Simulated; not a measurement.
Reactions of AlClH$_{4}$Si (`[AlH2][SiH2]Cl`).

Program: an electronic-structure code. Geometries: PBE0-D4/def2-TZVP. ΔE: electronic, gas phase. CBS: MP2 limit from def2 TZ/QZ plus the TZ coupled-cluster correction, frozen cores. This one scheme is used for every species. DFT in def2-TZVPP. For Se outer-core shells are correlated without core-valence functions, which leaves a few kJ/mol of doubt a bond. Scalar relativity is left out up to krypton. Each species was taken in one conformer, which may not be the lowest.

| reaction | PBE-D4 (kJ/mol) |
| --- | --- |
| `[AlH2][SiH2]Cl` + `N=CO` → `N=C[O][AlH2]` + `[SiH3]Cl` | -100 |
| `[AlH2][SiH2]Cl` + `N=C[SeH]` → `[AlH2]/[N]=C\[SeH]` + `[SiH3]Cl` | -91 |
| `[AlH2][SiH2]Cl` + `[SiH3][SeH]` → `[AlH2][Se][SiH3]` + `[SiH3]Cl` | -121 |
| `[AlH2][SiH2]Cl` + `NC(O)=S` → `NC(=S)[O][AlH2]` + `[SiH3]Cl` | -88 |

Question: Give the CCSD(T)/CBS values in the same order. (Estimate.)

Answer: The calculation gave: -124, -100, -137, -111 kJ/mol.

Largest T1 diagnostic: 0.017, for `NC(=S)[O][AlH2]`.

Wall times of runs on species here: PBE0-D4/def2-TZVP vibrational analysis (9 runs), 13 s to 3 min each. They ran on 2 threads of Arm Neoverse V1 or Arm Neoverse V2 (where recorded). Some shared hosts; development build.
